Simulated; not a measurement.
Kinetic energies: the exact non-interacting value of the Kohn-Sham orbitals and orbital-free approximations, as 100 (|E| - |E exact|)/|E exact|, negative where the magnitude is too small. Species: Am [Rn] 5f7 7s2; Kr3+ [Ar] 3d10 4s2 4p3. All-electron calculation, non-relativistic Kohn-Sham, exchange-only B88, spin-polarised, spherical densities, point nucleus. Program: a radial shooting solver on a logarithmic mesh with Libxc functionals. Every spin shell is full or empty, so the densities are truly spherical. Functionals are evaluated on that one density, not self-consistently.

functional            Am     Kr3+
exact (hartree)  27696.1  2749.52
Thomas-Fermi       -4.35    -5.89
TF + vW           +29.05   +40.54
TF + vW/9          -0.64    -0.73
LC94               +0.04    +0.03
revAPBEK           +0.19    +0.32
Perdew 92          -0.63    -0.72
Thakkar            -0.81    -0.49
LKT               +14.93   +21.83
PG1               +11.62   +17.25

Of two timed runs behind this, the shorter took 0.17 s of wall time and the longer 0.57 s, on one thread (processor not recorded).
